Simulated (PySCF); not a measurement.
C₂H₁₀Al₂O₄, singlet, geometry from GFN2-xTB (such geometries of metal compounds can be far from the true shape). Base run: CAMB3LYP/STO-3G (PySCF).

Input for PySCF:
```python
from pyscf import gto, scf, dft

mol = gto.Mole()
mol.atom = '''
    Al    1.27861664   -0.10478913   -0.00879224
    Al   -1.27847983    0.10484609    0.02037651
    C    -0.03670196    1.75562341   -0.31964601
    H     0.98916116    1.90607584    0.06485734
    H    -0.64017985    2.51850419    0.18371512
    H    -0.01312590    2.02294181   -1.37683142
    O     1.80905857   -0.01905133    1.54985466
    H     2.01234836   -0.03476708    2.47020330
    O     2.29792983    0.02830284   -1.29494058
    H     2.83484455    0.05258999   -2.06927220
    C     0.02934674   -1.75868539   -0.30314788
    H    -0.98713227   -1.90523122    0.10693582
    H     0.64463238   -2.51665061    0.19329687
    H    -0.01915844   -2.03638178   -1.35680243
    O    -1.77195451    0.03449775    1.59188330
    H    -1.95345427    0.05928468    2.51657720
    O    -2.32786724   -0.04076578   -1.23997014
    H    -2.88291617   -0.07260220   -2.00112969
'''
mol.basis = 'sto-3g'
mol.verbose = 4
mol.build()

mf = dft.RKS(mol)
mf.xc = 'camb3lyp'
mf.kernel()
```

The base run was repeated with changes; each row names its change, and settings that it needs were set with it.

| change | ΔE vs base (mEh) | grid points | electrons on the grid |
|---|---|---|---|
| base | 0.000 | 221008 | 80.00002 |
| grids.atom_grid = (30, 110) | 2.532 | 44256 | 79.99800 |
| grids.radi_method = gauss_chebyshev | 0.001 | 215728 | 80.00002 |
| grids.radi_method = delley | 0.000 | 235240 | 80.00002 |
| grids.becke_scheme = stratmann | 0.012 | 221008 | 80.00001 |
| grids.prune = off | 0.000 | 356344 | 80.00002 |
| grids.level = 0 | -92.001 | 15968 | 80.01043 |
| small_rho_cutoff = 0 | 0.000 | 221008 | 80.00002 |
| grids.prune = dft.gen_grid.sg1_prune | 0.185 | 94160 | 80.00007 |
| grids.level = 7 | 0.007 | 1193592 | 80.00000 |
| grids.radi_method = mura_knowles | 0.000 | 209176 | 80.00002 |
